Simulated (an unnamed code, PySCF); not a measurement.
Stretching the Sn1–H2 bond in H2OSn (SMILES [OH][SnH]) (multiplicity 1 held, fragments rigid). Energies count from the point at 1.803 Å.
Geometry at that point (charge 0, multiplicity 1):
```tsv
atom	x (Å)	y (Å)	z (Å)
Sn	-0.1839	-0.1503	0.1953
H	-1.4552	0.0147	-1.0721
O	1.2153	0.7994	-0.8693
H	0.9260	1.1031	-1.7363
```

| level | energy at R = 5.769 Å (kcal/mol) | cost |
|---|---|---|
| R-HF/3-21G | 144.07 | - |
| U-HF/LANL2DZ | 45.16 | - |
| R-HF/def2-TZVPP | 131.20 | - |
| U-HF/def2-TZVPP | 46.20 | - |
| U-PBE/def2-TZVPP | 64.39 | - |
| R-r2SCAN/def2-TZVPP | 92.67 | ×1 |
| U-wB97X-V/def2-TZVPP | 67.42 | - |
| R-MP2/def2-TZVPP | 94.51 | - |
| U-MP2/def2-TZVPP | 62.32 | - |
| R-CCSD/def2-TZVPP | 74.04 | - |
| R-CCSD(T)/def2-TZVPP | 46.55 | ×5 |
| CASSCF(2,2)/def2-TZVPP | 58.37 | - |
| FIC-MRCISD on CASSCF(2,2)/def2-TZVPP | 65.05 | - |
| FIC-MRCISD+Q on CASSCF(2,2)/def2-TZVPP | 65.99 | - |

The rows run from 45.16 (U-HF/LANL2DZ) to 144.07 kcal/mol (R-HF/3-21G). In def2-TZVPP the value moves R-HF 131.20, R-MP2 94.51, R-CCSD 74.04, R-CCSD(T) 46.55, a shift of -84.65 from R-HF to R-CCSD(T). At this length restricted coupled cluster fails: R-CCSD ends too high and R-CCSD(T) has turned over and ends too low (FIC-MRCISD+Q gives 65.99), so neither value is the bond's true energy.

Restricted levels (R-, RO-) in cc, def2 and unpolarised 6-31G sets keep to the state of the molecule at rest. U- levels take the lowest unrestricted solution at each point, which mixes spins at long bonds. Active spaces are followed from a long bond inwards. Levels need not reach the same state.

Frozen-core correlation. Filled d and f shells under p-block atoms count as core. Rows in 3-21G, LANL2DZ carry no dispersion term and start afresh at each structure; the Pople sets are all-electron and without relativity. LANL2DZ brings its own core potentials from Na on.

Doubts at one or more of the structures used: a restricted determinant that unrestricted orbitals would lower (R-HF/3-21G, R-HF/def2-TZVPP, R-r2SCAN/def2-TZVPP, R-MP2/def2-TZVPP, R-CCSD/def2-TZVPP, R-CCSD(T)/def2-TZVPP); a spin-contaminated determinant (U-HF/LANL2DZ, U-HF/def2-TZVPP, U-PBE/def2-TZVPP, U-wB97X-V/def2-TZVPP, U-MP2/def2-TZVPP); other coupled-cluster roots lie near (R-CCSD/def2-TZVPP, R-CCSD(T)/def2-TZVPP); T1 above 0.05 (R-CCSD/def2-TZVPP, R-CCSD(T)/def2-TZVPP).

Programs: unnamed code (Gaussian orbitals); PySCF for 3-21G rows, LANL2DZ rows.  In def2 rows elements past Kr take small-core potentials, without spin–orbit coupling.

Costs are rough ratios of core time to R-PBE/def2-TZVPP (about 2.6 s over the structures, on one shared machine); a dash marks a level with no comparable run of its own.

The unnamed code is a program for electronic structure.
